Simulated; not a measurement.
The numbers below are computed, except where a source is named.
All-electron atom: Hf4+ in [Xe] 4f13 6s1 (not the ground configuration).

Level of theory: scalar-relativistic Kohn-Sham, PBE, spin-polarised, spherical densities, point nucleus; open shells are filled with parallel spins first (spin-orbit coupling, left out, can overturn this in heavy ions) (a radial shooting solver on a logarithmic mesh with Libxc functionals).

Energy parts (eV):
total: -410195.45
kinetic: 449532.35
electron-nucleus: -1008383.73
Hartree: 156974.35
exchange-correlation: -8318.41

Orbitals (lengths in bohr, moments of r in powers of bohr; <r^-3> diverges for s and p1/2; r(90%) holds 90 % of the orbital's charge):
orbital  occ.  eigenvalue (eV)  r(90%)  <r^-3>      <r>   <1/r>
1s up       1        -65342.73  0.0345       -  0.01898   83.84
1s down     1        -65342.70  0.0345       -  0.01898   83.84
2s up       1        -11220.58   0.125       -  0.08037   19.57
2s down     1        -11220.55   0.125       -  0.08037   19.57
2p up       3        -9858.150   0.117   17780  0.07173   17.85
2p down     3        -9858.123   0.117   17780  0.07173   17.85
3s up       1        -2600.224   0.306       -   0.2087   7.240
3s down     1        -2599.666   0.306       -   0.2086   7.241
3p up       3        -2193.285   0.312    3922   0.2085   6.711
3p down     3        -2192.724   0.312    3924   0.2085   6.712
3d up       5        -1711.866   0.294   509.7   0.1890   6.349
3d down     5        -1711.435   0.293   509.9   0.1890   6.350
4s up       1        -568.2239   0.671       -   0.4676   3.072
4s down     1        -567.1544   0.671       -   0.4677   3.071
4p up       3        -434.5151   0.722   903.6   0.4967   2.798
4p down     3        -433.4690   0.722   903.1   0.4967   2.797
4d up       5        -261.7890   0.799   99.98   0.5329   2.485
4d down     5        -260.7591   0.800   99.90   0.5330   2.484
5s up       1        -116.4571    1.58       -    1.104   1.207
5s down     1        -115.8686    1.58       -    1.104   1.206
5p up       3         -83.0672    1.84   135.0    1.271   1.030
5p down     3         -82.4984    1.84   135.0    1.269   1.031
4f up       7         -70.8332    1.07   16.37   0.6440   1.973
4f down     6         -69.8408    1.08   16.32   0.6455   1.969
5d up       0         -43.9192    2.56   8.959    1.718  0.7437
5d down     0         -43.1403    2.53   9.150    1.702  0.7504
6s up       1         -38.5211    3.55       -    2.516  0.5115
6s down     0         -37.1845    3.50       -    2.491  0.5172
6p up       0         -30.1873    4.15   26.76    2.939  0.4374
7s up       0         -18.9933    6.37       -    4.598  0.2858
5f up       0         -18.5273    4.90  0.4946    3.326  0.3688

The highest occupied level is 6s up at -38.521 eV. The configuration is held as typed, so some empty levels lie below it. Summed over all electrons, <r^2> = 33.80 bohr^2, which gives a Langevin (diamagnetic) susceptibility term of -26.8 x 10^-6 cm^3/mol.

Cost: the calculation behind this took 0.35 s of wall time on one thread (processor not recorded).
